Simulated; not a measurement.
Reactions of ClFGaH₃Si, SMILES `[F][Ga]([SiH3])[Cl]`.

Isolated molecules relaxed with PBE0-D4/def2-TZVP; ΔE leaves out vibrations. CCSD(T)/CBS adds triple-zeta CCSD(T) − MP2 to the extrapolated MP2 energy (def2 sets, frozen cores). This one scheme is used for every species, atoms too. Open shells (•) are unrestricted, without spin–orbit coupling. Spin–orbit coupling would lower the free atoms: a little for Cl, F, Si; clearly for Ga. Elements past krypton have def2 core potentials. For Bi, Ga, Ge, Se outer-core shells are correlated without core-valence functions, so the limit isn't a true one: a few kJ/mol of doubt a bond, and 10 to 20 or more in all where bonds break to atoms. Scalar relativity is left out up to krypton. Each species was taken in one conformer, which may not be the lowest.

```csv
reaction,CCSD/CBS(def2) (eV)
`[F][Ga]([SiH3])[Cl]` + `C[SeH]` → `C[Se][SiH3]` + `[F][GaH][Cl]`,-0.32
`[F][Ga]([SiH3])[Cl]` + H₂ → `[SiH3][GaH][Cl]` + H–F,0.74
`[F][Ga]([SiH3])[Cl]` + `[CH3][Bi]([F])[F]` → `[F][Ga]([F])[SiH3]` + `[CH3][Bi]([F])[Cl]`,-0.07
`[F][Ga]([SiH3])[Cl]` + `OC(O)O` → `[F][GaH][Cl]` + `OC(O)O[SiH3]`,-0.59
`[F][Ga]([SiH3])[Cl]` → `[F][GaH][Cl]` + `[SiH2]`,2.71
`[F][Ga]([SiH3])[Cl]` + `CCC(C)C(C)C` → `C[SiH2][Ga]([F])[Cl]` + `CCC(C)CC`,-0.42
`[F][Ga]([SiH3])[Cl]` → Cl• + F• + Ga• + 3 H• + Si•,21.00
`[F][Ga]([SiH3])[Cl]` + `N[SiH2][GeH2][SH]` → `N[SiH2][Ga]([F])[SiH3]` + `[SH][GeH2][Cl]`,0.63
`[F][Ga]([SiH3])[Cl]` + `CO[SiH](O)Cl` → `CO[SiH](Cl)O[SiH3]` + `[F][GaH][Cl]`,-0.80
`[F][Ga]([SiH3])[Cl]` + CH₄ → `[CH3][Ga]([F])[SiH3]` + HCl,1.40
```

Q: Give the CCSD(T)/CBS values in the same order. (Best estimate.)

A: The calculation gave: -0.32, 0.77, -0.06, -0.57, 2.76, -0.41, 21.31, 0.62, -0.76, 1.39 eV.

Largest T1 diagnostic: 0.015, for `[CH3][Bi]([F])[F]`.

Wall times of runs on species here (2 to 23 atoms): PBE0-D4/def2-TZVP relaxation (24 runs), 0.15 to 67 s each on 2 to 4 threads, plus one NVIDIA H100 GPU for 6 of the runs; PBE0-D4/def2-TZVP vibrational analysis (18 runs), 0.15 s to 4 min each on 2 to 4 threads, plus one NVIDIA H100 GPU for one of the runs. They ran on various AMD EPYC, Arm Neoverse and Intel Xeon processors (where recorded). Some hosts and some GPUs were shared, and the program was a development build.
